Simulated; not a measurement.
Reactions of `CC(C)[O][Cd][OH]`.

Program: an electronic-structure code. Geometries: PBE0-D4/def2-TZVP. ΔE: electronic, gas phase. CCSD(T)/CBS adds triple-zeta CCSD(T) − MP2 to the extrapolated MP2 energy (def2 sets, frozen cores). This one scheme is used for every species, atoms too. DFT in def2-TZVPP. Open shells (•) are unrestricted, without spin–orbit coupling. Spin–orbit coupling would lower the free atoms: a little for C, O. def2 core potentials past Kr. Bonds to Br, Cd, Ga are less sure, by a few kJ/mol each and by 10 to 20 or more in all where they break to atoms, as the def2 sets lack core-valence functions. Scalar relativity is left out up to krypton. Each species was taken in one conformer, which may not be the lowest.

```
                                                                       reaction  ωB97M-V (eV)  ωB97X-V (eV)  PBE-D4 (eV)  PBE0-D4 (eV)  CCSD(T)/CBS(def2) (eV)
                     `CC(C)[O][Cd][OH]` + `CCS` → `CC(C)C(C)S` + `[OH][Cd][OH]`         -0.36         -0.33        -0.31         -0.35                   -0.43
                            `CC(C)[O][Cd][OH]` → 3 C• + Cd (atom) + 8 H• + 2 O•         52.43         52.44        53.40         52.28                   52.36
          `CC(C)[O][Cd][OH]` + `Cl[SiH2]Br` → `[OH][Cd][Br]` + `CC(C)O[SiH2]Cl`         -1.67         -1.65        -1.43         -1.60                   -1.63
                   `CC(C)[O][Cd][OH]` + `CCCCN` → `CCCCNC(C)C` + `[OH][Cd][OH]`         -0.12         -0.12        -0.12         -0.13                   -0.15
`CC(C)[O][Cd][OH]` + `C[CH2][GaH][Cl]` → `C[CH2][Cd][OH]` + `CC(C)[O][GaH][Cl]`         -0.55         -0.53        -0.54         -0.55                   -0.53
                                  `CC(C)[O][Cd][OH]` → `[OH][Cd][OH]` + propene          0.73          0.83         0.75          0.83                    0.67
                           `CC(C)[O][Cd][OH]` + NH₃ → `CC(C)[O][Cd][NH2]` + H₂O          0.11          0.13         0.10          0.08                    0.10
```

Largest T1 diagnostic: 0.017, for `[OH][Cd][OH]`.

Wall times of runs on species here (3 to 25 atoms): PBE-D4/def2-TZVPP single point (16 runs), 0.25 to 11 s each on 2 to 4 threads, plus one NVIDIA H100 GPU for 6 of the runs; PBE0-D4/def2-TZVP vibrational analysis (11 runs), 0.8 s to 2.6 min each on 2 to 4 threads, plus one NVIDIA H100 GPU for 2 of the runs. They ran on various AMD EPYC, Arm Neoverse and Intel Xeon processors (where recorded). Some hosts and some GPUs were shared with other jobs. The program was a development build.
